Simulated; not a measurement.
Species: Rn V. Configuration: [Hg] 6p2 (the NIST ground configuration).

Calculated with a radial shooting solver on a logarithmic mesh with Libxc functionals: Dirac Kohn-Sham, PBE, spin-unpolarised, spherical densities, point nucleus; open shells are shared between the two j in proportion to 2j + 1.

Energy parts (eV):
part                       energy
total                  -642666.94
kinetic                 762942.31
electron-nucleus      -1635210.38
Hartree                 241111.32
exchange-correlation    -11510.18

Orbitals (lengths in bohr, moments of r in powers of bohr; r(max) is where P^2 peaks):
| orbital | occ. | eigenvalue (eV) | <1/r> | r(max) | small-component weight |
|---|---|---|---|---|---|
| 1s1/2 | 2 | -98500.06 | 109.5 | 0.009113 | 1.09e-01 |
| 2s1/2 | 2 | -17954.28 | 27.30 | 0.05362 | 2.54e-02 |
| 2p1/2 | 2 | -17271.12 | 27.21 | 0.03889 | 2.55e-02 |
| 2p3/2 | 4 | -14519.36 | 21.08 | 0.04708 | 2.21e-02 |
| 3s1/2 | 2 | -4435.607 | 9.983 | 0.1510 | 8.62e-03 |
| 3p1/2 | 2 | -4126.807 | 9.884 | 0.1403 | 8.56e-03 |
| 3p3/2 | 4 | -3504.387 | 8.273 | 0.1568 | 7.57e-03 |
| 3d3/2 | 4 | -3005.245 | 8.175 | 0.1212 | 7.46e-03 |
| 3d5/2 | 6 | -2874.999 | 7.830 | 0.1257 | 7.20e-03 |
| 4s1/2 | 2 | -1090.749 | 4.258 | 0.3379 | 3.03e-03 |
| 4p1/2 | 2 | -954.8268 | 4.145 | 0.3347 | 2.93e-03 |
| 4p3/2 | 4 | -798.3653 | 3.590 | 0.3674 | 2.55e-03 |
| 4d3/2 | 4 | -579.0375 | 3.401 | 0.3569 | 2.34e-03 |
| 4d5/2 | 6 | -549.8997 | 3.280 | 0.3666 | 2.25e-03 |
| 4f5/2 | 6 | -263.6340 | 2.975 | 0.3186 | 1.90e-03 |
| 4f7/2 | 8 | -256.5903 | 2.929 | 0.3230 | 1.86e-03 |
| 5s1/2 | 2 | -244.4833 | 1.823 | 0.7205 | 8.84e-04 |
| 5p1/2 | 2 | -195.2700 | 1.706 | 0.7489 | 7.95e-04 |
| 5p3/2 | 4 | -162.4978 | 1.504 | 0.8225 | 6.71e-04 |
| 5d3/2 | 4 | -91.9049 | 1.258 | 0.9191 | 4.89e-04 |
| 5d5/2 | 6 | -87.4097 | 1.215 | 0.9455 | 4.62e-04 |
| 6s1/2 | 2 | -61.7836 | 0.7505 | 1.603 | 1.99e-04 |
| 6p1/2 | 0.666667 | -48.5862 | 0.6634 | 1.774 | 1.59e-04 |
| 6p3/2 | 1.33333 | -43.2879 | 0.5963 | 1.956 | 1.34e-04 |

The highest occupied level is 6p3/2 at -43.288 eV. Summed over all electrons, <r^2> = 42.23 bohr^2, which gives a Langevin (diamagnetic) susceptibility term of -33.5 x 10^-6 cm^3/mol. The density falls to 0.001 e/bohr^3 at r = 3.55 bohr. For comparison, the ionisation energy in NIST's Atomic Spectra Database is 53 eV (theoretical). In exact Kohn-Sham theory the highest level is minus the ionisation energy, but local and semilocal functionals leave it too shallow, through self-interaction and a potential that decays too fast; potentials with the right tail come closer.

Beside tabulated values, note that spin-unpolarised runs miss the spin-polarisation part of the exchange energy of open shells.

The run behind this took 0.24 s (wall time) on one thread (processor not recorded).
